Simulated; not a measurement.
Two structures of C2H8BN, closed shell, reached by relaxing down either side of one saddle point (PBE0-D4/def2-TZVP). Energies are electronic, without zero-point energy. Basis: def2-TZVPP and def2-QZVPP; cores frozen in the correlated methods. Extrapolation: Hartree–Fock as exp(−7.88 √X), correlation as X^−2.97. First:

B1  (0.100, -0.119, -0.110)
C2  (0.852, 0.834, 0.899)
N3  (0.838, -0.987, -0.919)
H4  (1.843, -1.039, -0.898)
C5  (-1.474, -0.103, -0.216)
H6  (1.941, 0.741, 0.877)
H7  (0.603, 1.882, 0.699)
H8  (0.522, 0.643, 1.926)
H9  (0.415, -1.617, -1.579)
H10  (-1.829, 0.894, -0.501)
H11  (-1.930, -0.312, 0.757)
H12  (-1.882, -0.818, -0.936)
(Å)

Second:

```csv
atom,x (Å),y (Å),z (Å)
B1,-0.6337,-1.0445,-1.0860
C2,1.4434,1.0655,1.1704
N3,0.2714,-1.6784,-1.6439
H4,1.5322,0.2922,0.4077
C5,-1.7494,-0.2551,-0.3903
H6,2.4355,1.3495,1.5203
H7,0.9463,1.9391,0.7486
H8,0.8605,0.6855,2.0094
H9,0.9868,-2.1919,-2.0971
H10,-1.6359,0.8161,-0.5697
H11,-1.7252,-0.4195,0.6890
H12,-2.7318,-0.5587,-0.7581
```

(1) Which bonds change from the first to the second?

(2) Give the saddle point's structure and its height above each. (An estimate is asked for; the value comes from the calculation.)

The T1 diagnostic stays at or below 0.013.

Answers

(1) C₂H₈BN ([CH3][B]([CH3])[NH2]) → CH₄BN ([CH3][B][NH]) + CH₄; bonds formed: C2–H4; bonds broken: B1–C2, N3–H4.

(2) The calculation gives: 80.54 kcal/mol above the first and 51.19 kcal/mol above the second (CCSD(T) at an estimated basis limit (MP2 extrapolated from triple and quadruple zeta, plus CCSD(T) − MP2 in triple zeta)).
| atom | x (Å) | y (Å) | z (Å) |
| --- | --- | --- | --- |
| B1 | -0.0034 | -0.3684 | -0.3627 |
| C2 | 0.9996 | 0.6934 | 0.7699 |
| N3 | 0.8881 | -1.1142 | -1.0350 |
| H4 | 1.3783 | -0.1970 | -0.0995 |
| C5 | -1.5280 | -0.0682 | -0.1876 |
| H6 | 2.0880 | 0.7628 | 0.9147 |
| H7 | 0.6619 | 1.6804 | 0.4585 |
| H8 | 0.5752 | 0.4025 | 1.7292 |
| H9 | 0.6865 | -1.8035 | -1.7434 |
| H10 | -1.7704 | 0.9704 | -0.4313 |
| H11 | -1.8666 | -0.2445 | 0.8375 |
| H12 | -2.1093 | -0.7137 | -0.8504 |

Labels in which every atom is bracketed show which atoms are joined, not bond orders.

For scale, one of the runs: CCSD(T)/def2-TZVPP, 236 basis functions, launched by `dft run in.yaml --threads 4 --pin off --events-out ev --progress --plain --max-ram 9574MiB`. Hardware: 4 CPU threads of an Arm Neoverse V1, shared host. Wall time 79 s; peak host memory 4.5 GiB.
